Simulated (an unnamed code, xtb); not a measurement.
One start, two levels: [C3H11OSi]+ (intended: SMILES C[Si](C)(C)[OH2+]), torsions set: C1-Si2-C3-H9 = -60 deg, C1-Si2-C4-H12 = 0 deg.

```xyz
16

C     -1.8491    -0.4513    -0.3184
Si    -0.0191     0.0115    -0.2638
C      1.2631    -1.3184    -0.6521
C      0.4452     1.8297    -0.4673
O      0.2659    -0.0576     1.7864
H     -2.2079    -0.4702    -1.3446
H     -2.4706     0.2625     0.2180
H     -2.0386    -1.4387     0.0983
H      1.1972    -2.1574     0.0383
H      2.2716    -0.9215    -0.5715
H      1.1590    -1.7111    -1.6620
H     -0.4318     2.4592    -0.6022
H      0.9658     2.1931     0.4150
H      1.1074     1.9965    -1.3162
H      0.0228     0.6648     2.3779
H      0.3196    -0.8908     2.2640
```
Charge +1, spin multiplicity 1.

With GFN2-xTB in xtb the first stationary point (minimum) lies 0.86 kcal/mol below the start; the intended bonds are there; point group Cs.

What does B3LYP (VWN5)/def2-TZVP, restricted as run in the unnamed code give from the same start?

The same connectivity: the first stationary point (minimum) lies 5.34 kcal/mol below the start; the intended bonds are there; point group Cs.
Bond lengths (Å): C1–Si2 1.848, C1–H6 1.095, C1–H7 1.092, C1–H8 1.092, Si2–C3 1.847, Si2–C4 1.847, Si2–O5 1.901, C3–H9 1.093, C3–H10 1.092, C3–H11 1.095, C4–H12 1.093, C4–H13 1.092, C4–H14 1.095, O5–H15 0.970 (the first ones only); angles (°): Si2–C1–H6 108.8, Si2–C1–H7 112.4, Si2–C1–H8 112.4, H6–C1–H7 107.1, H6–C1–H8 107.1, H7–C1–H8 108.8, C1–Si2–C3 116.1, C1–Si2–C4 116.1, C1–Si2–O5 103.7, C3–Si2–C4 117.2, C3–Si2–O5 99.6, C4–Si2–O5 99.6, Si2–C3–H9 112.6, Si2–C3–H10 112.3 (the first ones only).  Bonds are judged by distance (1.2 times the sum of covalent radii, 1.32 for bridging hydrogen, 1.5 where pieces are held stiffly; atoms across a flat four-ring of two O, N, S or halogen bridges, and doubly bridged s-block atoms, are not joined).
